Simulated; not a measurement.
C4H6F2O can be A, `F[C@@H]1CC[C@H](F)O1`, or B, `F[C@@H]1CCO[C@H]1F`.

Isolated molecules relaxed with PBE0-D4/def2-TZVP; ΔE leaves out vibrations. CBS: MP2 limit from def2 TZ/QZ plus the TZ coupled-cluster correction, frozen cores. DFT in def2-TZVPP. B3LYP here is the variant with VWN-RPA as its local correlation; programs differ in this.

Question: Which is lower in electronic energy at CCSD(T)/CBS, and by how much? (An estimate is asked.)

Answer: the program gave: A, by 32.1 kJ/mol.

Question: Give E(B) − E(A) in kJ/mol with CCSD(T)/def2-SVP, CCSD/def2-TZVPP, B3LYP, B3LYP-D4, MP2/def2-TZVPP, LDA (SPW92), PBE-D4. (An estimate is asked.)

Answer: The calculation gave: CCSD(T)/def2-SVP 33.0, CCSD/def2-TZVPP 32.6, B3LYP 31.2, B3LYP-D4 31.0, MP2/def2-TZVPP 34.4, LDA (SPW92) 35.2, PBE-D4 32.8. None reverses the order clearly.

Question: Does the order hold for the free energy at 298.15 K (harmonic terms from PBE0-D4)? (Best estimate.)

Answer: the program gave: Yes: G(B) − G(A) = +31.8 kJ/mol.

Largest T1 diagnostic: 0.012.

Leaving LDA and LC-ωPBE aside and taking each functional with its dispersion term where it has one, the values, not all of them listed here, spread over 5.1 kJ/mol, from BLYP-D4 to PBE-QIDH.

Wall-clock times of runs on species here (13 atoms): BLYP-D4/def2-TZVPP single point (2 runs), 1.1 to 2.5 s each; CCSD(T)/def2-TZVPP single point (2 runs), 5.5 to 19 min each. They ran on 4 threads of AMD EPYC 9R45 or Arm Neoverse V2. The hosts were shared, so the times are rough. The program was a development build.
